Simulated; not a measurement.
Reading a saddle point

A first-order saddle point of C3H10Si, closed shell, PBE0-D4/def2-TZVP, with one imaginary mode of 1506i cm⁻¹:

```tsv
atom	x (Å)	y (Å)	z (Å)
Si1	-0.6952	0.8248	0.9371
C2	0.9398	-0.3843	0.1941
C3	1.2253	-0.2251	-1.2870
C4	-2.0340	-0.1525	0.3767
H5	-0.3778	-0.6449	0.2736
H6	-0.3653	0.7700	2.3826
H7	-0.1367	2.0641	0.3144
H8	1.5502	0.2900	0.8119
H9	1.1648	-1.3881	0.5704
H10	0.5599	-0.8586	-1.8802
H11	1.0706	0.8077	-1.6095
H12	2.2524	-0.4986	-1.5368
H13	-2.4093	-0.0471	-0.6366
H14	-2.7446	-0.5572	1.0893
```

Program: an electronic-structure code. Basis: def2-TZVPP and def2-QZVPP. Cores are frozen in the correlated methods. Extrapolation: Hartree–Fock as exp(−7.88 √X), correlation as X^−2.97.

**Question.** Which contacts change along the imaginary mode, and what lies on either side? (A judgement: the text doesn't fix the answer.)

**Answer.** By the calculation: The step is C₃H₁₀Si (CC[SiH2]C) → CH₄Si ([CH2][SiH2]) + C₂H₆ (CC), with the molecules in contact on both sides. Shortening one way: C2–H5; lengthening the same way: Si1–C2, C4–H5.
```tsv
pair	one side (Å)	saddle (Å)	other side (Å)
C2–H5	3.32	1.35	1.09
Si1–C2	1.88	2.16	3.71
C4–H5	1.09	1.73	4.12
```

**Question.** Which side is lower, and how far does the saddle lie above each? (Judge from chemistry; the value comes from the calculation.)

**Answer.** The calculation gives: The side with Si1–C2, C4–H5 short is lower by 208.2 kJ/mol; the saddle lies 397.0 kJ/mol above it and 188.8 kJ/mol above the other (CCSD(T) at an estimated basis limit (MP2 extrapolated from triple and quadruple zeta, plus CCSD(T) − MP2 in triple zeta); electronic energies).

The T1 diagnostic stays at or below 0.012. The restricted Hartree–Fock reference is unstable towards an unrestricted one at one or more of these structures.

Labels in which every atom is bracketed show which atoms are joined, not bond orders.

For scale, one of the runs: CCSD(T)/def2-TZVPP, 275 basis functions, launched by `dft run in.yaml --threads 4 --pin off --events-out ev --progress --plain --max-ram 9574MiB`. Hardware: 4 CPU threads of an Arm Neoverse V2, shared host. Wall time 2.7 min; peak host memory 7.4 GiB.
